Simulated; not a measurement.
Input (B2PLYP/def2-TZVPD):

Input:
```yaml
crystal:
  periodic: [false, false, false]
  atoms:
    - {symbol: F, position_ang: [-0.00000000, -0.00000000, -1.85692335]}
    - {symbol: S, position_ang: [0.00000000, 0.00000000, 0.00000000]}
    - {symbol: F, position_ang: [0.00000000, 0.00000000, 1.85692335]}
basis:
  gaussian:
    orbitals: def2-TZVPD
hamiltonian:
  xc: {name: B2PLYP}
total_charge: -1
magnetization: {spin_polarized: true, initial_magnetization: 1}
correlation: {electrons: outside_noble_gas}
```

Output:

```
WARN dft: RAYON_NUM_THREADS=1 ignored (pool sized by the plan → 1); use --threads N
Functional definition: B2PLYP
integrals: 0.11 GiB planned
801 factors; integrals over basis functions are off by at most 1.2e-3 eV
mean field: 0.58 GiB planned
mean field evaluation 1: about -16258.5571 eV, gradient 1.4e1 eV
mean field evaluation 2: about -16258.6495 eV, gradient 1.4e1 eV
mean field evaluation 4: about -16259.6123 eV, gradient 1.8e0 eV
mean field evaluation 8: about -16259.6459 eV, gradient 1.3e-1 eV
mean field evaluation 16: about -16259.6463 eV, gradient 1.2e-4 eV
mean field -16259.64629199 eV, -597.5309800466 hartree, gradient 5.9e-6 eV, S^2 0.758220; 0 other end points of the search recorded, 0 dependent functions left out
7 core orbitals not correlated
reference -16259.64643934 eV, -597.5309854614 hartree; 11, 10 occupied and 108, 109 virtual orbitals, 801 factors
second order -23.19967289 eV of doubles, -0.00000000 eV of singles
Total energy: -16265.91035102 eV, -597.7611799699 hartree
```
